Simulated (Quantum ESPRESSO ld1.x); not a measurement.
The run below uses ld1.x (Quantum ESPRESSO 7.5).

```
 &input
    zed=84.0,
    iswitch=1,
    rel=1,
    lsd=1,
    dft='PZ',
    config='[Xe] 4f13 5d9 6s1 6p6',
    verbosity='high',
    prefix='ld1',
    max_out_wfc=37,
    file_charge='ld1.rho',
 /
```

Command: `OMP_NUM_THREADS=1 ld1.x < ld1.in > ld1.out`

It prints:

```
     Program LD1 v.7.5 starts

     --------------------------- All-electron run ----------------------------

     scalar relativistic calculation

     atomic number is 84.00
     dft =PZ   lsd =1 sic =0 latt =0  beta=0.20 tr2=1.0E-14
     Exchange-correlation= PZ
                           (   1   1   0   0   0   0   0)
     mesh =2131 r(mesh) = 100.40211 a.u. xmin = -8.00 dx = 0.00800
     1 Ry =  13.60569312 eV, c = 137.03599908

     n l     nl                  e(Ry)          e(Ha)          e(eV)
     1 0     1S 1( 1.00)   -6854.336639212   -3427.168319606 -93258.0008748
     2 0     2S 1( 1.00)   -1239.711352594    -619.855676297 -16867.1322245
     2 1     2P 1( 3.00)   -1058.027380922    -529.013690461 -14395.1958606
     3 0     3S 1( 1.00)    -303.357712157    -151.678856079  -4127.3919381
     3 1     3P 1( 3.00)    -251.658880300    -125.829440150  -3423.9934970
     4 0     4S 1( 1.00)     -72.720583447     -36.360291723   -989.4139421
     4 1     4P 1( 3.00)     -55.722237602     -27.861118801   -758.1396649
     3 2     3D 1( 5.00)    -200.526803731    -100.263401865  -2728.3061545
     5 0     5S 1( 1.00)     -14.709204473      -7.354602236   -200.1289221
     5 1     5P 1( 3.00)      -9.714273270      -4.857136635   -132.1694210
     4 2     4D 1( 5.00)     -36.590133291     -18.295066645   -497.8341249
     4 3     4F 1( 7.00)     -15.621048856      -7.810524428   -212.5351970
     5 2     5D 1( 5.00)      -4.088797964      -2.044398982    -55.6309303
     6 0     6S 1( 1.00)      -2.299295836      -1.149647918    -31.2835135
     6 1     6P 1( 3.00)      -1.238186007      -0.619093004    -16.8463788
     1 0     1S 2( 1.00)   -6854.332322174   -3427.166161087 -93257.9421385
     2 0     2S 2( 1.00)   -1239.695149270    -619.847574635 -16866.9117670
     2 1     2P 2( 3.00)   -1058.013305115    -529.006652557 -14395.0043494
     3 0     3S 2( 1.00)    -303.282073957    -151.641036978  -4126.3628280
     3 1     3P 2( 3.00)    -251.581296581    -125.790648290  -3422.9379168
     4 0     4S 2( 1.00)     -72.603037178     -36.301518589   -987.8146436
     4 1     4P 2( 3.00)     -55.609733610     -27.804866805   -756.6089702
     3 2     3D 2( 5.00)    -200.461882137    -100.230941069  -2727.4228512
     5 0     5S 2( 1.00)     -14.620636750      -7.310318375   -198.9238969
     5 1     5P 2( 3.00)      -9.626094673      -4.813047337   -130.9696901
     4 2     4D 2( 5.00)     -36.479084949     -18.239542475   -496.3232352
     4 3     4F 2( 6.00)     -15.503851447      -7.751925723   -210.9406450
     5 2     5D 2( 4.00)      -4.000488798      -2.000244399    -54.4294229
     6 0     6S 2( 0.00)      -2.228687854      -1.114343927    -30.3228430
     6 1     6P 2( 3.00)      -1.190477392      -0.595238696    -16.1972701

     final scf error:  7.9E-15 reached in  33 iterations

     Etot =  -44344.590886 Ry,  -22172.295443 Ha, -603338.895258 eV
     Total magnetization:    3.00 Bohr mag.

     Ekin =   50496.122294 Ry,   25248.061147 Ha,  687034.743829 eV
     Encl = -110824.207808 Ry,  -55412.103904 Ha,-1507840.162036 eV
     Eh   =   16761.813066 Ry,    8380.906533 Ha,  228056.084760 eV
     Exc  =    -778.318437 Ry,    -389.159219 Ha,  -10589.561811 eV

     normalization and overlap integrals

     s(1S/1S) =  1.000000  <r> =   0.0155  <r2> =    0.0003  r(max) =   0.0095
     s(1S/2S) = -0.043256
     s(1S/3S) = -0.018969
     s(1S/4S) = -0.009519
     s(1S/5S) = -0.004561
     s(1S/6S) = -0.001885
     s(2S/2S) =  1.000000  <r> =   0.0654  <r2> =    0.0051  r(max) =   0.0553
     s(2S/3S) = -0.012307
     s(2S/4S) = -0.005879
     s(2S/5S) = -0.002786
     s(2S/6S) = -0.001149
     s(2P/2P) =  1.000000  <r> =   0.0597  <r2> =    0.0044  r(max) =   0.0464
     s(2P/3P) = -0.009503
     s(2P/4P) = -0.004315
     s(2P/5P) = -0.001931
     s(2P/6P) = -0.000697
     s(3S/3S) =  1.000000  <r> =   0.1688  <r2> =    0.0326  r(max) =   0.1565
     s(3S/4S) = -0.004319
     s(3S/5S) = -0.001971
     s(3S/6S) = -0.000807
     s(3P/3P) =  1.000000  <r> =   0.1712  <r2> =    0.0340  r(max) =   0.1565
     s(3P/4P) = -0.003602
     s(3P/5P) = -0.001553
     s(3P/6P) = -0.000557
     s(4S/4S) =  1.000000  <r> =   0.3693  <r2> =    0.1539  r(max) =   0.3483
     s(4S/5S) = -0.001414
     s(4S/6S) = -0.000566
     s(4P/4P) =  1.000000  <r> =   0.3942  <r2> =    0.1765  r(max) =   0.3683
     s(4P/5P) = -0.001135
     s(4P/6P) = -0.000399
     s(3D/3D) =  1.000000  <r> =   0.1552  <r2> =    0.0282  r(max) =   0.1271
     s(3D/4D) = -0.002647
     s(3D/5D) = -0.000965
     s(5S/5S) =  1.000000  <r> =   0.7960  <r2> =    0.7087  r(max) =   0.7447
     s(5S/6S) = -0.000354
     s(5P/5P) =  1.000000  <r> =   0.8988  <r2> =    0.9082  r(max) =   0.8263
     s(5P/6P) = -0.000242
     s(4D/4D) =  1.000000  <r> =   0.4120  <r2> =    0.1956  r(max) =   0.3743
     s(4D/5D) = -0.000780
     s(4F/4F) =  1.000000  <r> =   0.4223  <r2> =    0.2113  r(max) =   0.3319
     s(5D/5D) =  1.000000  <r> =   1.1072  <r2> =    1.4012  r(max) =   0.9697
     s(6S/6S) =  1.000000  <r> =   1.8670  <r2> =    3.9050  r(max) =   1.6840
     s(6P/6P) =  1.000000  <r> =   2.3473  <r2> =    6.2227  r(max) =   2.0405
     s(1S/1S) =  1.000000  <r> =   0.0155  <r2> =    0.0003  r(max) =   0.0095
     s(1S/2S) = -0.043256
     s(1S/3S) = -0.018971
     s(1S/4S) = -0.009516
     s(1S/5S) = -0.004561
     s(1S/6S) = -0.001867
     s(2S/2S) =  1.000000  <r> =   0.0654  <r2> =    0.0051  r(max) =   0.0553
     s(2S/3S) = -0.012309
     s(2S/4S) = -0.005877
     s(2S/5S) = -0.002786
     s(2S/6S) = -0.001138
     s(2P/2P) =  1.000000  <r> =   0.0597  <r2> =    0.0044  r(max) =   0.0464
     s(2P/3P) = -0.009504
     s(2P/4P) = -0.004313
     s(2P/5P) = -0.001931
     s(2P/6P) = -0.000682
     s(3S/3S) =  1.000000  <r> =   0.1688  <r2> =    0.0326  r(max) =   0.1565
     s(3S/4S) = -0.004318
     s(3S/5S) = -0.001972
     s(3S/6S) = -0.000799
     s(3P/3P) =  1.000000  <r> =   0.1711  <r2> =    0.0340  r(max) =   0.1565
     s(3P/4P) = -0.003601
     s(3P/5P) = -0.001553
     s(3P/6P) = -0.000545
     s(4S/4S) =  1.000000  <r> =   0.3694  <r2> =    0.1539  r(max) =   0.3483
     s(4S/5S) = -0.001413
     s(4S/6S) = -0.000560
     s(4P/4P) =  1.000000  <r> =   0.3943  <r2> =    0.1766  r(max) =   0.3683
     s(4P/5P) = -0.001134
     s(4P/6P) = -0.000390
     s(3D/3D) =  1.000000  <r> =   0.1552  <r2> =    0.0282  r(max) =   0.1271
     s(3D/4D) = -0.002646
     s(3D/5D) = -0.000965
     s(5S/5S) =  1.000000  <r> =   0.7960  <r2> =    0.7088  r(max) =   0.7447
     s(5S/6S) = -0.000351
     s(5P/5P) =  1.000000  <r> =   0.8988  <r2> =    0.9082  r(max) =   0.8263
     s(5P/6P) = -0.000237
     s(4D/4D) =  1.000000  <r> =   0.4121  <r2> =    0.1957  r(max) =   0.3743
     s(4D/5D) = -0.000779
     s(4F/4F) =  1.000000  <r> =   0.4225  <r2> =    0.2116  r(max) =   0.3319
     s(5D/5D) =  1.000000  <r> =   1.1079  <r2> =    1.4036  r(max) =   0.9697
     s(6S/6S) =  1.000000  <r> =   1.8816  <r2> =    3.9705  r(max) =   1.6840
     s(6P/6P) =  1.000000  <r> =   2.3833  <r2> =    6.4218  r(max) =   2.0569

     ------------------------ End of All-electron run ------------------------
```

Run on one thread of a shared host, so times are rough (Intel(R) Xeon(R) Processor @ 2.60GHz): 0.76 s of CPU time, 2 s wall, 33 iterations on 2131 mesh points.
